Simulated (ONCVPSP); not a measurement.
# Building the ONCV potential for tin (Sn) (PW91, fully relativistic).

```json
{
 "Element": "tin (Sn)",
 "Generator": "ONCVPSP 4.0.1",
 "Type": "optimised norm-conserving Vanderbilt (ONCV)",
 "Functional": "PW91",
 "Relativity": "fully relativistic",
 "Frozen core": "[Kr] 4d10",
 "Valence charge": "4",
 "Reference configuration": "5s1 5p3",
 "Partial waves": "5s: rc 1.50 bohr, ncon 5, nbas 8, qcut 5.4 1/bohr, 2 projectors, debl 1.4 Ha; 5p: rc 2.05 bohr, ncon 3, nbas 6, qcut 4.2 1/bohr, 2 projectors, debl 3 Ha",
 "Local potential": "polynomial inside 1.05 bohr (lpopt 5, dvloc0 0 Ha)",
 "Core correction": "Teter function, fcfact 6, rcfact 1.3"
}
```

Open shells are filled in proportion to 2j + 1.

All-electron outer shells of the reference configuration (PW91, scalar-relativistic, ld1.x):

```
shell  level (eV)  outermost node (bohr)  outermost maximum (bohr)
   4p      -91.27                   0.41                      0.79
   4d      -27.35                   0.39                      0.88
   5s      -11.49                   0.98                      1.99
   5p       -4.36                   1.09                      2.52
```

(1) Is a potential produced?

Results:

(1) No. ONCVPSP 4.0.1 stopped with "optimize: ERROR ps0norm > uunorm, code will stop": the continuity conditions at rc already need more norm inside rc than the all-electron wave has, so norm conservation cannot be met. It happened in the s channel.

Cost: the ONCVPSP run behind this lasted 0.49 s of wall time on one thread (processor not recorded).
